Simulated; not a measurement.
Values are calculated unless marked as measured or tabulated.
Species: Am XXXIII. Configuration: [Kr] 4d10 4f14 5s2 6s1 (not the ground configuration). Level of theory: Dirac Kohn-Sham, BLYP, spin-unpolarised, spherical densities, point nucleus (a radial shooting solver on a logarithmic mesh with Libxc functionals).

Normalised radial functions P(r) = r R(r) (large component), r in bohr:

r          4f7/2    5p3/2
0.001585  0.0000   0.0095
0.002081  0.0000   0.0154
0.002731  0.0000   0.0248
0.003585  0.0000   0.0397
0.004705  0.0000   0.0625
0.006176  0.0001   0.0968
0.008106  0.0002   0.1462
0.01064   0.0005   0.2140
0.01408   0.0014   0.3023
0.01848   0.0038   0.3970
0.02426   0.0099   0.4757
0.03184   0.0246   0.4933
0.04179   0.0584   0.3893
0.05485   0.1310   0.1194
0.072     0.2733  -0.2797
0.0945    0.5221  -0.6245
0.125     0.9074  -0.6094
0.1641    1.3584  -0.0646
0.2154    1.7376   0.6969
0.2828    1.8461   0.9354
0.3712    1.5760   0.1885
0.4872    1.0347  -1.0119
0.6395    0.4854  -1.5518
0.8394    0.1457  -1.0834
1.111     0.0225  -0.3655
1.458     0.0016  -0.0571
1.913     0.0000  -0.0034
2.511     0.0000  -0.0001

4f7/2: eigenvalue -1348.1 eV, 0 radial nodes, <r> = 0.324 bohr, 90 % of the charge inside 0.494 bohr. 5p3/2 (empty): eigenvalue -1024.5 eV, 3 radial nodes at r = 0.0599, 0.168, 0.388 bohr, <r> = 0.639 bohr, 90 % of the charge inside 0.893 bohr.

Time and hardware: the run behind this needed 0.14 s (wall time) on one thread (processor not recorded).
